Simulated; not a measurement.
All-electron atom: the gallium ion Ga4+ in [Ar] 3d9 (the NIST ground configuration). Method: non-relativistic Kohn-Sham, LDA (Slater exchange, Perdew-Wang correlation), spin-unpolarised, spherical densities, point nucleus; computed with a radial shooting solver on a logarithmic mesh with Libxc functionals.

Normalised radial functions P(r) = r R(r), r in bohr:

r             1s       4s
0.002114  0.6716   0.0300
0.003129  0.9632   0.0430
0.004668  1.3700   0.0610
0.006908  1.8918   0.0839
0.01031   2.5408   0.1118
0.01525   3.2279   0.1393
0.02275   3.8226   0.1569
0.03367   4.0471   0.1448
0.04983   3.6578   0.0792
0.07434   2.5960  -0.0553
0.11      1.3145  -0.2118
0.1641    0.3918  -0.2650
0.2429    0.0571  -0.0703
0.3624    0.0026   0.3001
0.5363    0.0000   0.4236
0.7936    0.0000   0.0132
1.184     0.0000  -0.6347
1.752     0.0000  -0.8463
2.614     0.0000  -0.4787
3.869     0.0000  -0.1096
5.771     0.0000  -0.0069

1s: eigenvalue -10132.5 eV, 0 radial nodes, <r> = 0.0495 bohr, 90 % of the charge inside 0.0881 bohr. 4s (empty): eigenvalue -50.184 eV, 3 radial nodes at r = 0.0644, 0.263, 0.800 bohr, <r> = 1.81 bohr, 90 % of the charge inside 2.63 bohr.

The calculation behind this took 0.07 s (wall time) on one thread (processor not recorded).
